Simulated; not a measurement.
Species: Es IV. Configuration: [Rn] 5f10.

Method: scalar-relativistic Kohn-Sham, r2SCAN, spin-polarised, spherical densities, finite nucleus; open shells are filled with parallel spins first (spin-orbit coupling, left out, can overturn this in heavy ions); meta-GGA in the generalised Kohn-Sham scheme; Fermi nuclear charge, rms radius 5.85 fm (estimated from 0.836 A^(1/3) + 0.57 fm); computed with a radial shooting solver on a logarithmic mesh with Libxc functionals.

Energy parts (hartree):
part                       energy
total                 -33797.0097
kinetic                41074.3573
electron-nucleus      -86677.0173
Hartree                12345.0648
exchange-correlation    -539.4145

Orbitals (lengths in bohr, moments of r in powers of bohr; <r^-3> diverges for s and p1/2; r(max) is where P^2 peaks):
| orbital | occ. | eigenvalue (hartree) | r(max) | <1/r> | <r^-3> |
|---|---|---|---|---|---|
| 1s down | 1 | -5114.268 | 0.007063 | 140.8 | - |
| 1s up | 1 | -5114.268 | 0.007063 | 140.8 | - |
| 2s down | 1 | -986.5385 | 0.04295 | 33.28 | - |
| 2s up | 1 | -986.5385 | 0.04295 | 33.28 | - |
| 2p up | 3 | -796.8003 | 0.03756 | 26.56 | 65370 |
| 2p down | 3 | -796.8000 | 0.03756 | 26.56 | 65370 |
| 3s up | 1 | -256.2467 | 0.1222 | 12.18 | - |
| 3s down | 1 | -256.2165 | 0.1222 | 12.18 | - |
| 3p up | 3 | -204.3087 | 0.1268 | 10.32 | 16360 |
| 3p down | 3 | -204.2765 | 0.1268 | 10.32 | 16360 |
| 3d up | 5 | -164.1095 | 0.1042 | 9.471 | 1684 |
| 3d down | 5 | -164.0849 | 0.1042 | 9.472 | 1685 |
| 4s up | 1 | -69.12131 | 0.2712 | 5.332 | - |
| 4s down | 1 | -69.10777 | 0.2712 | 5.330 | - |
| 4p up | 3 | -52.15746 | 0.2933 | 4.601 | 4475 |
| 4p down | 3 | -52.14952 | 0.2933 | 4.599 | 4472 |
| 4d up | 5 | -36.76708 | 0.2958 | 4.147 | 426.7 |
| 4d down | 5 | -36.75661 | 0.2959 | 4.147 | 426.5 |
| 4f up | 7 | -21.13417 | 0.2540 | 3.804 | 97.91 |
| 4f down | 7 | -21.10989 | 0.2541 | 3.804 | 97.86 |
| 5s up | 1 | -16.72527 | 0.5549 | 2.444 | - |
| 5s down | 1 | -16.64453 | 0.5540 | 2.452 | - |
| 5p up | 3 | -11.34849 | 0.6198 | 2.085 | 1125 |
| 5p down | 3 | -11.23698 | 0.6185 | 2.093 | 1135 |
| 5d up | 5 | -6.10023 | 0.6908 | 1.756 | 90.67 |
| 5d down | 5 | -5.96884 | 0.6891 | 1.761 | 91.45 |
| 6s up | 1 | -3.28372 | 1.160 | 1.053 | - |
| 6s down | 1 | -3.18735 | 1.165 | 1.040 | - |
| 6p up | 3 | -1.97660 | 1.396 | 0.8285 | 185.0 |
| 6p down | 3 | -1.91602 | 1.408 | 0.8145 | 176.4 |
| 5f up | 7 | -1.29606 | 0.8390 | 1.225 | 11.34 |
| 5f down | 3 | -1.17481 | 0.8403 | 1.208 | 11.08 |
| 7s up | 0 | -0.85529 | 2.720 | 0.4287 | - |
| 6d up | 0 | -0.85284 | 1.913 | 0.5550 | 8.269 |
| 7s down | 0 | -0.83280 | 2.759 | 0.4236 | - |
| 6d down | 0 | -0.82247 | 1.938 | 0.5437 | 7.814 |

The highest occupied level is 5f down at -31.968 eV. The density falls to 0.001 e/bohr^3 at r = 3.32 bohr.

Time and hardware: the calculation behind this took 0.44 s of wall time on one thread of Arm Neoverse N1. The host was shared with other jobs.
